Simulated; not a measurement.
Species: Ts. Configuration: [Rn] 5f14 6d10 7s2 7p5 (a chosen configuration; the ground configuration is not known).

Method: non-relativistic Kohn-Sham, BLYP, spin-unpolarised, spherical densities, point nucleus; relativity is left out, which matters for an element this heavy; computed with a radial shooting solver on a logarithmic mesh with Libxc functionals.

Energy parts (eV):
| part | energy |
|---|---|
| total | -1235587.56 |
| kinetic | 1235431.39 |
| electron-nucleus | -2924151.70 |
| Hartree | 470652.77 |
| exchange-correlation | -17520.03 |

Orbitals (lengths in bohr, moments of r in powers of bohr; <r^-3> diverges for s and p1/2; r(max) is where P^2 peaks):
| orbital | occ. | eigenvalue (eV) | <r^4> | <r^-3> | r(max) |
|---|---|---|---|---|---|
| 1s | 2 | -165498.4 | 1.243e-07 | - | 0.008575 |
| 2s | 2 | -30162.87 | 0.00001872 | - | 0.04610 |
| 2p | 6 | -29408.82 | 0.00001145 | 59530 | 0.03558 |
| 3s | 2 | -8267.616 | 0.0005597 | - | 0.1228 |
| 3p | 6 | -7878.785 | 0.0004743 | 14160 | 0.1145 |
| 3d | 10 | -7151.157 | 0.0002886 | 2642 | 0.08841 |
| 4s | 2 | -2409.196 | 0.009155 | - | 0.2600 |
| 4p | 6 | -2214.957 | 0.008979 | 4093 | 0.2552 |
| 4d | 10 | -1849.070 | 0.008322 | 722.4 | 0.2410 |
| 4f | 14 | -1332.216 | 0.006428 | 208.5 | 0.1962 |
| 5s | 2 | -631.0147 | 0.1225 | - | 0.5031 |
| 5p | 6 | -543.6808 | 0.1348 | 1199 | 0.5091 |
| 5d | 10 | -383.6716 | 0.1675 | 192.7 | 0.5207 |
| 5f | 14 | -174.5948 | 0.2729 | 44.82 | 0.5410 |
| 6s | 2 | -122.8727 | 1.993 | - | 0.9841 |
| 6p | 6 | -91.3290 | 2.628 | 270.0 | 1.033 |
| 6d | 10 | -39.1700 | 5.704 | 33.11 | 1.167 |
| 7s | 2 | -13.1418 | 68.80 | - | 2.178 |
| 7p | 5 | -6.1903 | 161.6 | 30.04 | 2.507 |

The highest occupied level is 7p at -6.190 eV. The electron density at the nucleus is 1.165e+06 e/bohr^3. Virial ratio -V/T = 2.00013. Summed over all electrons, <r^2> = 108.1 bohr^2, which gives a Langevin (diamagnetic) susceptibility term of -85.6 x 10^-6 cm^3/mol.

Run time: the run behind this needed 0.17 s of wall time on one thread (processor not recorded).
